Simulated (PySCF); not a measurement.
Match the calculated data to a structure.

All candidates are C2H7F3OSi2.

| technique | computed result |
| --- | --- |
| Rotational structure | rotational constants A, B, C: 3.465, 0.501, 0.493 GHz [GFN2-xTB] |
| Dipole | 3.00 D [PBE0/def2-SVPD] |
| 13C NMR | chemical shifts (computed TMS as zero) by class: 67.0 (1 C), 15.6 (1 C) ppm [GIAO PBE0/pcSseg-1] |
| UV, strongest line | among the 8 lowest singlet transitions: S2 at 8.32 eV (149 nm, f = 0.082) [TDDFT PBE0/def2-SVPD] |
| 1H NMR | chemical shifts (computed TMS as zero) by class: 4.24 (2 H), 3.80 (3 H), 1.39 (2 H) ppm [GIAO PBE0/pcSseg-1] |
| Triplet | lowest triplet excitation (Tamm–Dancoff): 7.84 eV [TDA PBE0/def2-SVPD] |

Electronic properties: PySCF, gas phase, density fitting. Levels stand in brackets. One conformer (not necessarily the lowest) at the GFN2-xTB geometry, without solvent, vibrations or thermal averaging. NMR values are class means; diastereotopic atoms form classes of their own.

Task: Which candidate is it?
A. `O[Si@H](C[SiH3])C(F)(F)F`
B. `O[SiH2]C[SiH2]C(F)(F)F`
C. `F[Si](F)(F)OCC[SiH3]`
D. `CO[SiH2][SiH2]C(F)(F)F`
E. `CO[Si@@H]([SiH3])C(F)(F)F`

Result: C. It is `F[Si](F)(F)OCC[SiH3]`. Numbering: `[F:1][Si:2]([F:3])([F:4])[O:5][CH2:6][CH2:7][SiH3:8]`. Its formula, C2H7F3OSi2, gives 0 degrees of unsaturation, so no ring and no π bond. 2 carbons fall into 2 classes; from least to most shielded: sp3 carbon bound to oxygen [C6] (67.0 ppm), sp3 carbon bound to silicon [C7] (15.6 ppm). Hydrogen classes from least to most shielded: 2 H on an sp3 carbon bound to oxygen, C6 (4.24 ppm), 3 H on an SiH3 silicon, Si8 (3.80 ppm), 2 H on an sp3 carbon bound to silicon, C7 (1.39 ppm). The optimised geometry has point group Cs and is an asymmetric top.

The others, at the same levels:
- `O[Si@H](C[SiH3])C(F)(F)F` fails: its computed 13C shifts are 138.2 (1 C), -8.0 (1 C) ppm, 1H shifts are 5.02 (1 H), 4.01 (3 H), 2.15 (1 H), 0.57 (1 H), 0.30 (1 H) ppm and lowest triplet excitation (Tamm–Dancoff) is 7.06 eV (against 7.84 eV).
- `CO[Si@@H]([SiH3])C(F)(F)F` fails: its computed 13C shifts are 140.2 (1 C), 56.4 (1 C) ppm, 1H shifts are 5.32 (1 H), 3.94 (3 H), 3.47 (3 H) ppm and rotational constant A is 1.505 GHz (against 3.465 GHz).
- `CO[SiH2][SiH2]C(F)(F)F` fails: its computed 13C shifts are 141.8 (1 C), 56.2 (1 C) ppm, 1H shifts are 5.46 (2 H), 4.18 (2 H), 3.69 (3 H) ppm and lowest triplet excitation (Tamm–Dancoff) is 5.63 eV (against 7.84 eV).
- `O[SiH2]C[SiH2]C(F)(F)F` fails: its computed 13C shifts are 141.4 (1 C), -4.7 (1 C) ppm, 1H shifts are 5.16 (2 H), 4.43 (2 H), 2.07 (1 H), 0.03 (2 H) ppm and lowest triplet excitation (Tamm–Dancoff) is 7.07 eV (against 7.84 eV).

Each candidate is one conformer, not necessarily the lowest. The conformers computed, where there is a choice (atom-mapped SMILES and torsion angles):
- `[F:1][Si:2]([F:3])([F:4])[O:5][CH2:6][CH2:7][SiH3:8]`: F1–Si2–O5–C6 180°, Si2–O5–C6–C7 180°, O5–C6–C7–Si8 180°
- `[OH:1][Si@H:2]([CH2:3][SiH3:4])[C:5]([F:6])([F:7])[F:8]`: O1–Si2–C3–Si4 179°, O1–Si2–C5–F6 -39°, H–O1–Si2–C3 158°
- `[CH3:1][O:2][Si@@H:3]([SiH3:4])[C:5]([F:6])([F:7])[F:8]`: C1–O2–Si3–Si4 -169°, O2–Si3–C5–F6 -60°
- `[CH3:1][O:2][SiH2:3][SiH2:4][C:5]([F:6])([F:7])[F:8]`: C1–O2–Si3–Si4 180°, O2–Si3–Si4–C5 180°, Si3–Si4–C5–F6 59°
- `[OH:1][SiH2:2][CH2:3][SiH2:4][C:5]([F:6])([F:7])[F:8]`: O1–Si2–C3–Si4 77°, Si2–C3–Si4–C5 -63°, C3–Si4–C5–F6 -53°, H–O1–Si2–C3 -61°

Wall-clock times with 15 atoms in the input: PBE0/pcSseg-1 NMR shielding (5 runs), 18 to 53 s each; TDDFT PBE0/def2-SVPD (4 runs), 54 s to 2.3 min each. They ran on one thread of various AMD EPYC, Arm Neoverse and Intel Xeon processors. This isn't a like-for-like benchmark. The hosts were shared, so the times are rough.
